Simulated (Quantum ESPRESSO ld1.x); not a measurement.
Problem. The mean radii <r> (bohr) of the occupied orbitals of an atom or ion are listed with their occupations. Method: Dirac Kohn-Sham, BLYP, spin-unpolarised, spherical densities, point nucleus; computed with ld1.x of Quantum ESPRESSO 7.5.

orbital  occ.      <r>
1s1/2       2  0.01553
2s1/2       2  0.06464
2p1/2       2  0.05290
2p3/2       4  0.06207
3s1/2       2   0.1677
3p1/2       2   0.1583
3p3/2       4   0.1747
3d3/2       4   0.1515
3d5/2       6   0.1565
4s1/2       2   0.3580
4p1/2       2   0.3564
4p3/2       4   0.3860
4d3/2       4   0.3805
4d5/2       6   0.3890
4f5/2       3   0.3687
4f7/2       4   0.3725

Name the element and its charge. Open shells, if any, are shared by 2j + 1.

Solution. Z = 84, polonium, charge +31: Po31+ in [Kr] 4d10 4f7. The 1s radius gives Z: for a bare nucleus <r> = (2 gamma + 1)/(2Z) with gamma = sqrt(1 - (Z/c)^2), 0.01536 bohr for Z = 84, and screening makes it slightly larger (0.01553 here). The occupations add up to 53, and the charge is Z minus that.

Time and hardware: the calculation behind this took 1.3 s of wall time on one thread (processor not recorded).
